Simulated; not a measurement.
Problem. Successive ionisation energies (eV) of one element, from differences of total energies of ions in their ground configurations, starting at charge 22: 562.93, 593.02, 623.46, 754.34, 786.83, 819.58, 852.54, 885.69, 918.96, 1009.6, 1043.2, 1388.0, 1453.8, 1520.7, 1588.7, 1657.7, 1727.8, 1798.9, 1871.0, 1944.2, 2018.3, 2093.5. Calculated with a radial shooting solver on a logarithmic mesh with Libxc functionals: non-relativistic Kohn-Sham, LDA (Slater exchange, Perdew-Wang correlation), spin-unpolarised, spherical densities, point nucleus; relativity is left out, which matters for an element this heavy. Which element is it?

Solution. Neptunium (Z = 93). The first species listed is Np22+ in [Xe] 4f14 5d3, the last Np43+ in [Kr] 4d10 4f4.

Cost: 23 timed runs behind this needed 0.07 to 0.1 s of wall time each (median 0.08 s), on one thread (processor not recorded).
